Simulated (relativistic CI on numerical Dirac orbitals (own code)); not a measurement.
## Electric-dipole lines of Md II

Calculated at this level of theory: Dirac-Coulomb-Breit CI, orbitals from a KLI potential per configuration, QED by a radiative potential, valence Slater integrals scaled by 0.85, P86 correlation estimate, and configurations built on the next ion tied to the tabulated ionisation energy (semi-empirical) (own radial code, finite nucleus).

Configurations in the expansion (outside the closed core [Rn]): 5f13 7s, 5f13 6d, 5f13 7p, 5f13 7d, 5f13 8s, 5f13 6f, 5f13 7f, 5f14, 5f12 7s2, 5f12 7s 6d, 5f12 6d2, 5f11 7s 6d2, 5f12 6d 7p, 5f12 7s 7p, 5f13 8p, 5f13 9s, 5f13 8d, 5f13 9p, 5f13 5g, 5f12 7p2, 5f11 7s2 6d, 5f13 9d, 5f12 7s 8p, 5f12 6d 7d. Levels of other configurations are missing.

| λ vac (Å) | Lower | Upper | A (s⁻¹) | E lower (cm⁻¹) | E upper (cm⁻¹) |
| --- | --- | --- | --- | --- | --- |
| 2668.6 | 5f13 7p 3D_3 [11] | 5f13 7d 3F°_4 [298] | 7.90e+07 | 27482.0 | 64954.4 |
| 2675.2 | 5f13 7p 3G_4 [13] | 5f13 7d 3F°_4 [298] | 1.14e+08 | 27574.2 | 64954.4 |
| 2688.2 | 5f13 7p 3D_3 [11] | 5f13 7d 3D°_3 [293] | 1.60e+08 | 27482.0 | 64681.9 |
| 2722.2 | 5f13 7p 3G_4 [13] | 5f13 7d 3H°_5 [289] | 2.28e+08 | 27574.2 | 64309.3 |
| 2753.2 | 5f13 7p 3D_3 [11] | 5f13 7d 3P°_2 [280] | 1.56e+08 | 27482.0 | 63803.6 |
| 2758.2 | 5f13 7s 3F°_4 [1] | 5f13 7p 3F_4 [38] | 9.24e+07 | 0.0 | 36255.1 |
| 2773.8 | 5f13 7s 3F°_2 [4] | 5f13 7p 3F_3 [126] | 8.63e+07 | 15946.0 | 51997.9 |
| 2782.3 | 5f13 7s 3F°_2 [4] | 5f13 7p 3F_2 [125] | 1.57e+08 | 15946.0 | 51887.9 |
| 2792.6 | 5f13 7s 3F°_4 [1] | 5f13 7p 3F_4 [36] | 4.45e+07 | 0.0 | 35808.6 |
| 2792.9 | 5f13 7s 1F°_3 [2] | 5f13 7p 3F_4 [38] | 6.59e+07 | 449.7 | 36255.1 |
| 2797.0 | 5f13 7s 3F°_4 [1] | 5f13 7p 1F_3 [35] | 4.46e+07 | 0.0 | 35753.1 |
| 2805.3 | 5f13 7s 3F°_3 [5] | 5f13 7p 3F_3 [126] | 1.02e+08 | 16351.4 | 51997.9 |
| 2816.5 | 5f13 7s 3F°_3 [5] | 5f13 7p 3G_4 [123] | 2.22e+08 | 16351.4 | 51857.0 |
| 2825.8 | 5f13 7s 3F°_4 [1] | 5f13 7p 3G_5 [33] | 2.04e+08 | 0.0 | 35388.5 |
| 2832.6 | 5f13 7s 1F°_3 [2] | 5f13 7p 1F_3 [35] | 1.06e+08 | 449.7 | 35753.1 |
| 2853.8 | 5f13 7s 1F°_3 [2] | 5f13 7p 1D_2 [34] | 2.42e+08 | 449.7 | 35491.1 |
| 2877.9 | 5f13 7s 3F°_2 [4] | 5f13 7p 3D_1 [112] | 1.80e+08 | 15946.0 | 50693.1 |
| 3384.7 | 5f13 7p 1D_2 [34] | 5f13 7d 1D°_2 [299] | 1.35e+08 | 35491.1 | 65036.0 |
| 3408.1 | 5f13 7p 3G_5 [33] | 5f13 7d 3H°_6 [295] | 1.78e+08 | 35388.5 | 64730.4 |
| 3511.5 | 5f13 7p 3G_4 [13] | 5f13 8s 1F°_3 [172] | 7.51e+07 | 27574.2 | 56052.4 |
| 3516.5 | 5f13 7p 3D_3 [11] | 5f13 8s 3F°_4 [171] | 6.01e+07 | 27482.0 | 55919.2 |
| 3626.6 | 5f13 7s 3F°_4 [1] | 5f13 7p 3G_4 [13] | 4.26e+07 | 0.0 | 27574.2 |
| 3638.7 | 5f13 7s 3F°_4 [1] | 5f13 7p 3D_3 [11] | 1.12e+08 | 0.0 | 27482.0 |
| 3639.4 | 5f13 7s 3F°_2 [4] | 5f13 7p 3G_3 [69] | 7.81e+07 | 15946.0 | 43423.0 |
| 3658.9 | 5f13 7s 3F°_3 [5] | 5f13 7p 3F_2 [73] | 4.86e+07 | 16351.4 | 43681.8 |
| 3664.6 | 5f13 7s 3F°_3 [5] | 5f13 7p 1D_2 [72] | 6.14e+07 | 16351.4 | 43639.5 |
| 3686.7 | 5f13 7s 1F°_3 [2] | 5f13 7p 3G_4 [13] | 8.04e+07 | 449.7 | 27574.2 |
| 3693.9 | 5f13 7s 3F°_3 [5] | 5f13 7p 3G_3 [69] | 4.35e+07 | 16351.4 | 43423.0 |
| 3699.3 | 5f13 7s 1F°_3 [2] | 5f13 7p 3D_3 [11] | 1.77e+07 | 449.7 | 27482.0 |
| 4870.7 | 5f13 7p 3G_5 [33] | 5f13 8s 3F°_4 [171] | 6.54e+07 | 35388.5 | 55919.2 |

Terms are leading LS components. Brackets give the number of a level in order of energy, since labels repeat. The list gives strong lines, with weight on those to low levels, without configurations that were not tied to measured data, without lines whose two gauges differ by over a factor of 2.5, among the lowest 300 of 6600 levels, so that lines to higher ones, which can be the strongest, are missing, and without lines across small gaps between configurations, and without 1 line that miss the measured interval by over 3.5 %, start from a term whose rates miss tabulated ones by over 60 %, have gauges far apart or, lacking measured levels, span too small a gap for the errors found; lines with a level outside our table were not tested and can miss by more. Levels whose partners in the same complex of configurations lie outside the list can be far off, and so can their lines. Rates are taken at the computed energies, electric ones in the length gauge.

Configurations that consist of the next ion and one excited electron were tied to the tabulated ionisation energy; Rydberg ones are usually within 1,000 to 3,000 cm⁻¹ and the lowest ones within about 6,000 (9,000 in d shells), while levels on excited terms of the next ion carry the error of that term, and the other configurations can be misplaced by 10,000 cm⁻¹ or more. Rates follow the energies as ν³ (E1, M1) or ν⁵ (E2), so rates, branching and lifetimes can be off by large factors. The fine structure of a lone outer electron comes out too small, for d and f at times inverted, and misplaced configurations move strength between like terms.

LS names give the leading component of a level, which can be under half, so a name can repeat, a term be missing and a line seem to break the LS rules.

Time and hardware: the run behind this took 34 s (wall time) on one thread (processor not recorded).
